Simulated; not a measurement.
Values are calculated unless marked as measured or tabulated.
Cf, 98 electrons, occupied as [Rn] 5f8 6d1 7s2 7p1 (not the ground configuration).

Code: a radial shooting solver on a logarithmic mesh with Libxc functionals. Model: scalar-relativistic Kohn-Sham, BLYP, spin-polarised, spherical densities, finite nucleus; open shells are filled with parallel spins first (spin-orbit coupling, left out, can overturn this in heavy ions); Fermi nuclear charge, rms radius 5.84 fm (estimated from 0.836 A^(1/3) + 0.57 fm).

Energy parts (hartree):
part                       energy
total                 -32913.9750
kinetic                39787.4546
electron-nucleus      -84269.0696
Hartree                12098.3077
exchange-correlation    -530.6677

Orbitals (lengths in bohr, moments of r in powers of bohr; <r^-3> diverges for s and p1/2):
| orbital | occ. | eigenvalue (hartree) | <r^-3> |
|---|---|---|---|
| 1s up | 1 | -4979.871 | - |
| 1s down | 1 | -4979.871 | - |
| 2s up | 1 | -954.8526 | - |
| 2s down | 1 | -954.8509 | - |
| 2p up | 3 | -774.7969 | 62460 |
| 2p down | 3 | -774.7952 | 62460 |
| 3s up | 1 | -246.2726 | - |
| 3s down | 1 | -246.2413 | - |
| 3p up | 3 | -197.0107 | 15530 |
| 3p down | 3 | -196.9776 | 15540 |
| 3d up | 5 | -158.2722 | 1623 |
| 3d down | 5 | -158.2459 | 1623 |
| 4s up | 1 | -65.33955 | - |
| 4s down | 1 | -65.31902 | - |
| 4p up | 3 | -49.28339 | 4225 |
| 4p down | 3 | -49.26625 | 4223 |
| 4d up | 5 | -34.53955 | 407.3 |
| 4d down | 5 | -34.52035 | 407.2 |
| 4f up | 7 | -19.44473 | 93.40 |
| 4f down | 7 | -19.41446 | 93.39 |
| 5s up | 1 | -15.28739 | - |
| 5s down | 1 | -15.19052 | - |
| 5p up | 3 | -10.17524 | 1072 |
| 5p down | 3 | -10.05259 | 1080 |
| 5d up | 5 | -5.17686 | 86.73 |
| 5d down | 5 | -5.03537 | 87.48 |
| 5f up | 7 | -0.60443 | 10.84 |
| 5f down | 1 | -0.46617 | 10.62 |
| 6s up | 1 | -2.47417 | - |
| 6s down | 1 | -2.34993 | - |
| 6p up | 3 | -1.21821 | 179.9 |
| 6p down | 3 | -1.12484 | 171.6 |
| 6d up | 1 | -0.18261 | 6.464 |
| 6d down | 0 | -0.13652 | 5.621 |
| 7s up | 1 | -0.24738 | - |
| 7s down | 1 | -0.21579 | - |
| 7p up | 1 | -0.07600 | 12.99 |
| 7p down | 0 | -0.05687 | 10.99 |

The highest occupied level is 7p up at -2.068 eV. The configuration is held as typed, so some empty levels lie below it. The spin density at the nucleus is -9.65 e/bohr^3 (1s -0.14, 2s -4.26, 3s -26.64, 4s 25.83, 5s -93.72, 6s 68.67, 7s 20.62). The electron density at the nucleus is 1.15e+07 e/bohr^3 (large components only).

Run time: the calculation behind this took 0.39 s of wall time on one thread (processor not recorded).
